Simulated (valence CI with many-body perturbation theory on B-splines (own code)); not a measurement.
**Lr²⁰⁺: key properties**

Level of theory: valence CI with perturbative core correlation (CI+MBPT): five valence electrons over a frozen Dirac-Fock core [Xe] 4f14 5d10, radial functions for each j: 7 s, 7 p, 7 d, 7 f, 4 g, 2 h, with the one-electron correlation potential Σ1, the two-electron term Σ2, the three-electron term Σ3, Breit, model QED; selected CI, second order for the rest, scaled by the run's own slope (own B-spline code, finite nucleus).

No measured spectrum was set against this ion. As an estimate, terms of the open shell hold to a few per cent of their energy, and close levels can change places. Among the levels kept, up to 1500 cm⁻¹ of a level comes from second order outside the variational space, and about a tenth of that is noise between levels of different J, which matters for small intervals.

Levels are named by their leading jj configuration (3d3/2^4 stands for four electrons in 3d with j = 3/2), which in mixed levels can hold well under half, so a name can repeat and another be missing.

Rates and lifetimes use the calculated energies. Strong lines usually hold to 10 to 20 %, long lifetimes can be off by a factor of two.

**Question.** What is the ground level?

**Answer.** (5f5/2^3 6s^2) J=9/2, composition 68 % 5f3.6s2 4I° + 26 % 5f3.6s2 2H° + 4 % 5f3.6s2 2G°, g = 0.791.

**Question.** How well does LS coupling describe the low levels?

**Answer.** Among the lowest 20 levels the leading LS term, summed over configurations, holds 51 % on average. For single configurations the figures are 50 % in LS and 86 % in jj coupling. Terms mix most in the J = 9/2 level at 66187 cm⁻¹, where the leading one holds 35 %.

**Question.** Where does the other parity begin?

**Answer.** At (5f5/2^4 6s) J=7/2, 152870 cm⁻¹.

**Question.** Among levels below 288460 cm⁻¹, which E1 lines absorb most strongly from the ground level?

**Answer.** to (5f5/2^3 6s 6p1/2) J=11/2 at 37.27 nm, f = 0.0486; to (5f5/2^3 6s 6p1/2) J=7/2 at 36.12 nm, f = 0.0357; to (5f5/2^3 6s 6p1/2) J=9/2 at 35.27 nm, f = 0.0301.

**Question.** What is the ionisation energy?

**Answer.** 439.2 eV; NIST lists 459 ± 24 eV (theoretical).

Time and hardware: the run behind this took 30 min on one thread of Intel Xeon at 2.3 GHz. The host was shared, so the time is rough.
